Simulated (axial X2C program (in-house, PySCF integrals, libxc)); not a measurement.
## Curves of CnS⁺ by EOM-IP-CCSD

Calculated with an axial X2C code built on PySCF integrals: two-component X2C with atomic mean-field Coulomb and Gaunt terms, Gaussian nuclei, basis Cn dyall-cv3z, S dyall-av3z with contracted cores.

Energies in eV from the lowest point of the lowest state; states are followed by energy order within each Ω. Reference: CnS, 18 electrons correlated in 90 virtual spinors with an MP2 remainder; levels at this size can be off by some tenths of an eV. Masses 285.000 and 31.972 u.

```json
{"R (Å)": "2.038", "(1)Ω=3/2": "0.3584", "(1)Ω=1/2": "1.0296", "(1)Ω=5/2": "4.5799"}
{"R (Å)": "2.126", "(1)Ω=3/2": "0.0722", "(1)Ω=1/2": "0.6103", "(1)Ω=5/2": "4.1427"}
{"R (Å)": "2.215", "(1)Ω=3/2": "0.0000", "(1)Ω=1/2": "0.4263", "(1)Ω=5/2": "3.9371"}
{"R (Å)": "2.315", "(1)Ω=3/2": "0.0818", "(1)Ω=1/2": "0.4085", "(1)Ω=5/2": "3.8618"}
{"R (Å)": "2.414", "(1)Ω=3/2": "0.2721", "(1)Ω=1/2": "0.5234", "(1)Ω=5/2": "3.8551"}
{"R (Å)": "2.547", "(1)Ω=3/2": "0.6207", "(1)Ω=1/2": "0.7982", "(1)Ω=5/2": "3.8368"}
```

Fit the curves (1)Ω=3/2, (1)Ω=1/2 near their minima.

At EOM-IP-CCSD from CnS (the fit fixes ωe to about one per cent; ωe of higher roots by this method can be off by ten per cent):

```
   state  Te (cm⁻¹)  Re (Å)  ωe (cm⁻¹)
(1)Ω=3/2          0   2.210      410.8
(1)Ω=1/2       3200   2.274      385.4
```

For CnS at CCSD, and between the minima:

Re = 2.240 Å, ωe = 363.7 cm⁻¹; removing the electron costs 9.291 eV without zero-point terms.

No minimum in range: (1)Ω=5/2; the order of states may turn beyond it. T1 of the reference reaches 0.026 (Lee–Taylor). Curves followed by order can swap character. Number of frozen shells: Cn 6 s, 5 p, 3 d, 2 f; S 2 s, 1 p. Roots with under 60 % one-particle weight at any point are counted in the labels but not shown, and the list ends where the roots sought for some Ω run out; states that need a further excitation are missing and may lie low or lowest. Curves with a minimum but no constants failed the fit check.

Run times: 7 timed runs behind this (inputs of 2 atoms) took 18 s to 3 min of wall time each (median 19 s), on one thread of Arm Neoverse V2. The hosts were shared, so the times are rough.
